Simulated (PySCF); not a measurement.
These are PySCF with PBE-D3(BJ)/def2-TZVP // PBE0-D3(BJ)/def2-SVP values and carry that method's errors. Gas-phase values, no solvent. 

Reference species (SMILES): `F[Si]1(F)C=Cc2ccccc21` (neutral, multiplicity 1).

```
Item                                        Value
---------------------------------------  --------
hole reorganisation energy (four-point)  0.369 eV
LUMO                                     -2.86 eV
```

Changed species: `c1ccc2[nH]ccc2c1` (E = [NH]; the reference has E = [Si](F)(F)).

Question: What does the change do to the hole reorganisation energy (four-point) and LUMO?

Answer: the hole reorganisation energy (four-point) falls by 0.107 eV, to 0.262 eV; the LUMO increases by 1.65 eV, to -1.21 eV.
